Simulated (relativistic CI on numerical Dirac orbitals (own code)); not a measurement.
# Og⁶⁸⁺: computed level list

Method of calculation: Dirac-Coulomb-Breit CI, KLI orbitals optimised for each configuration, model QED (radiative potential, 1s self-energy scaled to tabulated hydrogen-like ionisation energies up to Z = 110 and extrapolated), unscaled Slater integrals (own radial code, finite nucleus).

CI space (outside the closed core [Ar] 3d10): 4s2 4p6 4d10 4f4, 4s2 4p6 4d10 4f3 5s, 4s2 4p5 4d10 4f5, 4s2 4p6 4d10 4f2 5s2, 4s2 4p6 4d10 4f2 5s 5p, 4s 4p6 4d10 4f5, 4s2 4p6 4d9 4f3 5s2, 4s2 4p6 4d10 4f3 5d, 4s2 4p6 4d10 4f2 5p2, 4s2 4p6 4d10 4f3 6s. Levels of other configurations are missing.

The lowest level is 4s2 4p6 4d10 4f4 3H_4, with 41 % of that term; Hund's rules for 4s2 4p6 4d10 4f4 give 5I with J = 4, of which the calculation keeps J, while another term leads.

| No. | Configuration | Term | J | E (eV) | % | Next component (%) | Lifetime (s) |
| --- | --- | --- | --- | --- | --- | --- | --- |
| 1 | 4s2 4p6 4d10 4f4 | 3H | 4 | 0.000 | 41 | 31 5I |  |
| 2 | 4s2 4p6 4d10 4f4 | 3F | 2 | 8.343 | 40 | 16 3D | 1.44e+01 |
| 3 | 4s2 4p6 4d10 4f4 | 3P | 0 | 27.425 | 61 | 23 5D | 5.36e-02 |
| 4 | 4s2 4p6 4d10 4f4 | 5I | 5 | 52.587 | 61 | 31 3H | 4.12e-07 |
| 5 | 4s2 4p6 4d10 4f4 | 5I | 4 | 57.027 | 38 | 20 3F | 5.48e-07 |
| 6 | 4s2 4p6 4d10 4f4 | 5F | 1 | 59.488 | 55 | 37 3D | 8.19e-07 |
| 7 | 4s2 4p6 4d10 4f4 | 3K | 6 | 60.197 | 44 | 20 5I | 2.91e-04 |
| 8 | 4s2 4p6 4d10 4f4 | 3L | 7 | 60.787 | 39 | 32 3K | 8.52e-01 |
| 9 | 4s2 4p6 4d10 4f4 | 3M | 8 | 61.193 | 36 | 28 1L | 4.57e+00 |
| 10 | 4s2 4p6 4d10 4f4 | 3G | 3 | 61.605 | 48 | 19 3F | 1.35e-06 |
| 11 | 4s2 4p6 4d10 4f4 | 5G | 2 | 62.299 | 37 | 18 3D | 9.53e-07 |
| 12 | 4s2 4p6 4d10 4f4 | 3F | 3 | 63.602 | 36 | 34 5G | 4.13e-07 |
| 13 | 4s2 4p6 4d10 4f4 | 3P | 2 | 65.803 | 30 | 22 1D | 2.69e-06 |
| 14 | 4s2 4p6 4d10 4f4 | 3I | 5 | 68.679 | 25 | 25 1H | 7.22e-06 |
| 15 | 4s2 4p6 4d10 4f4 | 3F | 4 | 73.829 | 30 | 27 1G | 1.06e-05 |
| 16 | 4s2 4p6 4d10 4f4 | 5D | 1 | 78.381 | 54 | 46 3P | 5.84e-07 |
| 17 | 4s2 4p6 4d10 4f4 | 3H | 6 | 82.239 | 28 | 26 1I | 1.53e-04 |
| 18 | 4s2 4p6 4d10 4f4 | 3G | 4 | 82.900 | 26 | 21 3H | 1.24e-05 |
| 19 | 4s2 4p6 4d10 4f4 | 3F | 3 | 87.831 | 29 | 19 3D | 3.30e-05 |
| 20 | 4s2 4p6 4d10 4f4 | 3H | 5 | 87.958 | 28 | 23 3G | 1.09e-05 |
| 21 | 4s2 4p6 4d10 4f4 | 5D | 2 | 88.292 | 24 | 21 3P | 6.90e-06 |
| 22 | 4s2 4p6 4d10 4f4 | 5I | 6 | 109.305 | 66 | 19 3K | 2.35e-07 |
| 23 | 4s2 4p6 4d10 4f4 | 5I | 7 | 113.795 | 43 | 31 3L | 4.43e-07 |
| 24 | 4s2 4p6 4d10 4f4 | 3M | 8 | 115.310 | 39 | 35 3K | 4.83e-07 |
| 25 | 4s2 4p6 4d10 4f4 | 5I | 5 | 116.713 | 24 | 21 3G | 3.14e-07 |
| 26 | 4s2 4p6 4d10 4f4 | 3H | 4 | 116.813 | 24 | 22 5F | 2.45e-07 |
| 27 | 4s2 4p6 4d10 4f4 | 5F | 2 | 118.264 | 62 | 32 1D | 2.98e-07 |
| 28 | 4s2 4p6 4d10 4f4 | 3G | 3 | 118.909 | 42 | 28 5F | 3.16e-07 |
| 29 | 4s2 4p6 4d10 4f4 | 3M | 9 | 120.213 | 74 | 26 3L | 7.07e-07 |
| 30 | 4s2 4p6 4d10 4f4 | 3P | 1 | 120.564 | 62 | 27 5F | 4.46e-07 |
| 31 | 4s2 4p6 4d10 4f4 | 5S | 2 | 120.895 | 44 | 20 1D | 3.54e-07 |
| 32 | 4s2 4p6 4d10 4f4 | 3L | 8 | 121.313 | 57 | 36 1L | 1.51e-06 |
| 33 | 4s2 4p6 4d10 4f4 | 3F | 4 | 122.485 | 41 | 21 5F | 4.83e-07 |
| 34 | 4s2 4p6 4d10 4f4 | 3I | 6 | 123.675 | 39 | 34 3H | 7.92e-07 |
| 35 | 4s2 4p6 4d10 4f4 | 3P | 0 | 123.966 | 89 | 10 5D | 1.20e-06 |
| 36 | 4s2 4p6 4d10 4f4 | 3H | 5 | 124.147 | 33 | 31 3I | 6.63e-07 |
| 37 | 4s2 4p6 4d10 4f4 | 5G | 4 | 124.258 | 44 | 14 1G | 3.15e-07 |
| 38 | 4s2 4p6 4d10 4f4 | 3F | 2 | 124.542 | 37 | 30 5G | 3.33e-07 |
| 39 | 4s2 4p6 4d10 4f4 | 3I | 7 | 125.260 | 33 | 31 1K | 1.11e-06 |
| 40 | 4s2 4p6 4d10 4f4 | 3F | 3 | 125.583 | 35 | 35 3D | 6.73e-07 |
| 41 | 4s2 4p6 4d10 4f4 | 1I | 6 | 126.693 | 34 | 27 3I | 1.07e-06 |
| 42 | 4s2 4p6 4d10 4f4 | 1N | 10 | 127.971 | 62 | 38 3M | 5.67e-04 |
| 43 | 4s2 4p6 4d10 4f4 | 3H | 4 | 130.773 | 40 | 30 3F | 5.30e-07 |
| 44 | 4s2 4p6 4d10 4f4 | 3H | 5 | 131.196 | 32 | 19 3I | 8.38e-07 |
| 45 | 4s2 4p6 4d10 4f4 | 3K | 6 | 132.290 | 42 | 27 3H | 5.86e-07 |
| 46 | 4s2 4p6 4d10 4f4 | 5D | 2 | 133.945 | 57 | 14 1D | 3.44e-07 |
| 47 | 4s2 4p6 4d10 4f4 | 3H | 5 | 134.692 | 29 | 21 3G | 7.44e-07 |
| 48 | 4s2 4p6 4d10 4f4 | 3G | 4 | 134.827 | 50 | 27 3H | 9.44e-07 |
| 49 | 4s2 4p6 4d10 4f4 | 3F | 3 | 134.840 | 46 | 25 3G | 6.11e-07 |
| 50 | 4s2 4p6 4d10 4f4 | 1L | 8 | 135.265 | 54 | 43 3K | 3.39e-06 |
| 51 | 4s2 4p6 4d10 4f4 | 3G | 3 | 136.108 | 34 | 20 1F | 1.15e-06 |
| 52 | 4s2 4p6 4d10 4f4 | 3K | 7 | 137.726 | 52 | 44 3I | 1.05e-06 |
| 53 | 4s2 4p6 4d10 4f4 | 5D | 0 | 138.218 | 58 | 30 1S | 2.35e-07 |
| 54 | 4s2 4p6 4d10 4f4 | 3H | 5 | 141.904 | 39 | 28 3I | 8.29e-07 |
| 55 | 4s2 4p6 4d10 4f4 | 1I | 6 | 142.624 | 51 | 28 3I | 3.51e-06 |
| 56 | 4s2 4p6 4d10 4f4 | 3G | 3 | 143.315 | 45 | 26 3D | 5.16e-07 |
| 57 | 4s2 4p6 4d10 4f4 | 3G | 4 | 144.476 | 29 | 27 3F | 1.03e-06 |
| 58 | 4s2 4p6 4d10 4f4 | 3P | 2 | 144.699 | 32 | 28 3F | 1.76e-06 |
| 59 | 4s2 4p6 4d10 4f4 | 3P | 1 | 147.736 | 44 | 43 3D | 4.66e-07 |
| 60 | 4s2 4p6 4d10 4f4 | 3H | 4 | 153.389 | 49 | 19 1G | 5.08e-07 |
| 61 | 4s2 4p6 4d10 4f4 | 3F | 2 | 155.499 | 55 | 31 3P | 3.78e-07 |
| 62 | 4s2 4p6 4d10 4f4 | 3H | 6 | 157.398 | 69 | 19 1I | 1.01e-06 |
| 63 | 4s2 4p6 4d10 4f4 | 1G | 4 | 163.228 | 49 | 29 3F | 2.99e-06 |
| 64 | 4s2 4p6 4d10 4f4 | 5I | 7 | 168.906 | 47 | 42 3K | 1.91e-07 |
| 65 | 4s2 4p6 4d10 4f4 | 5I | 8 | 171.707 | 47 | 24 1L | 2.69e-07 |
| 66 | 4s2 4p6 4d10 4f4 | 1D | 2 | 176.277 | 43 | 23 3D | 2.16e-06 |
| 67 | 4s2 4p6 4d10 4f4 | 3L | 9 | 177.859 | 74 | 26 3M | 4.54e-07 |
| 68 | 4s2 4p6 4d10 4f4 | 3G | 4 | 178.567 | 40 | 24 3H | 2.00e-07 |
| 69 | 4s2 4p6 4d10 4f4 | 5F | 5 | 178.763 | 28 | 21 3I | 2.10e-07 |
| 70 | 4s2 4p6 4d10 4f4 | 3D | 1 | 179.706 | 56 | 26 3P | 2.25e-07 |

Energies count from the lowest computed level; lifetimes are radiative, by E1, M1, E2, M2 decay to levels of this space only.

The mean weight of the leading LS term, summed over parents, in these 70 levels is 44 %, and that of the leading jj configuration (from the same eigenvectors) 98 %, so jj coupling describes them better and the LS labels are nominal.

At this charge energies of transitions that change n are usually good to better than 1 %, and those within a shell (Δn = 0) to a few per cent.

LS names give the leading component of a level, which can be under half, so a name can repeat, a term be missing and a line seem to break the LS rules.

Run time: the calculation behind this took 3 s on one thread (processor not recorded).
